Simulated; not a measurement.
`SC[SiH2][SbH2]`, charge 0, multiplicity 1.

Give a relaxed structure at PBE0-D4/def2-TZVP (the Gaussian-basis code of the program). (An estimate is asked.)

Computed: 
Z-matrix (Å, degrees):
```
C
Si 1 1.880
S 1 1.813 2 111.5
H 1 1.093 2 109.1 3 116.2
H 1 1.092 2 112.0 3 -125.2
Sb 2 2.578 1 113.4 3 178.0
H 2 1.486 1 109.5 3 -60.3
H 2 1.490 1 108.6 3 57.9
H 3 1.343 1 97.2 2 -53.1
H 6 1.710 2 90.5 1 -44.9
H 6 1.710 2 90.5 1 46.5
```
This is one stationary point; other conformers may exist.

Wall-clock time of a run on this molecule (11 atoms): PBE0-D4/def2-TZVP relaxation, 36 s. It ran on 4 threads of Arm Neoverse V1. The host was shared, so the time is rough. The program was a development build.
